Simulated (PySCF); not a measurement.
In(Cl)2(Me)(NH3) (CH6Cl2InN), SMILES N.[CH3][In]([Cl])[Cl] (of its parts, which are bonded in the computed structure), neutral, multiplicity 1.

Coordinates come from a B3LYP-D3(BJ)/def2-SVP optimisation. The structure was generated by enumeration; whether it is a known compound was not checked. The def2 effective core potentials stand for the cores of In; spin–orbit coupling is left out.

These are PySCF with TDDFT-CAM-B3LYP/def2-SVPD values and carry that method's errors.

Vertical excitations. Gas-phase values at a fixed geometry. State labels are in the subgroup Cs.

Question: List the lowest excited states. (An estimate is asked for; the answer gives what the named calculation found.)

Answer: 
```json
[
 {"state": "S1", "symmetry": "A\"", "energy (eV)": "6.17", "λ (nm)": "201", "f": "0.049", "main pairs": "HOMO−1→LUMO 71 %, HOMO−1→LUMO+1 18 %"},
 {"state": "S2", "symmetry": "A'", "energy (eV)": "6.19", "λ (nm)": "200", "f": "0.218", "main pairs": "HOMO→LUMO 72 %, HOMO→LUMO+1 14 %"},
 {"state": "S3", "symmetry": "A\"", "energy (eV)": "6.30", "λ (nm)": "197", "f": "0.002", "main pairs": "HOMO−2→LUMO 72 %, HOMO−2→LUMO+1 18 %"},
 {"state": "S4", "symmetry": "A'", "energy (eV)": "6.44", "λ (nm)": "192", "f": "0.067", "main pairs": "HOMO−3→LUMO 71 %, HOMO−3→LUMO+1 19 %"},
 {"state": "S5", "symmetry": "A'", "energy (eV)": "6.88", "λ (nm)": "180", "f": "0.040", "main pairs": "HOMO→LUMO+1 60 %, HOMO→LUMO 20 %, HOMO−4→LUMO 11 %"},
 {"state": "S6", "symmetry": "A'", "energy (eV)": "7.11", "λ (nm)": "174", "f": "0.137", "main pairs": "HOMO−4→LUMO 53 %, HOMO→LUMO+1 17 %, HOMO−4→LUMO+1 10 %"},
 {"state": "S7", "symmetry": "A\"", "energy (eV)": "7.23", "λ (nm)": "171", "f": "0.014", "main pairs": "HOMO−1→LUMO+1 68 %, HOMO−1→LUMO 19 %"},
 {"state": "S8", "symmetry": "A\"", "energy (eV)": "7.32", "λ (nm)": "169", "f": "0.073", "main pairs": "HOMO−2→LUMO+1 43 %, HOMO−5→LUMO 28 %, HOMO−2→LUMO 10 %"},
 {"state": "S9", "symmetry": "A'", "energy (eV)": "7.54", "λ (nm)": "165", "f": "0.101", "main pairs": "HOMO−3→LUMO+1 68 %, HOMO−3→LUMO 19 %"},
 {"state": "S10", "symmetry": "A\"", "energy (eV)": "7.68", "λ (nm)": "161", "f": "0.188", "main pairs": "HOMO−5→LUMO 42 %, HOMO−2→LUMO+1 25 %, HOMO−2→LUMO 6 %"},
 {"state": "T1", "symmetry": "A'", "energy (eV)": "5.30", "λ (nm)": "234", "f": "0", "main pairs": "HOMO→LUMO 64 %, HOMO→LUMO+1 21 %"},
 {"state": "T2", "symmetry": "A\"", "energy (eV)": "5.79", "λ (nm)": "214", "f": "0", "main pairs": "HOMO−1→LUMO 64 %, HOMO−1→LUMO+1 24 %"},
 {"state": "T3", "symmetry": "A\"", "energy (eV)": "5.99", "λ (nm)": "207", "f": "0", "main pairs": "HOMO−2→LUMO 64 %, HOMO−2→LUMO+1 23 %"},
 {"state": "T4", "symmetry": "A'", "energy (eV)": "6.08", "λ (nm)": "204", "f": "0", "main pairs": "HOMO−3→LUMO 67 %, HOMO−3→LUMO+1 19 %"}
]
```
Triplets are in the Tamm–Dancoff approximation, which puts them higher than full response would, so one can lie above its singlet here.
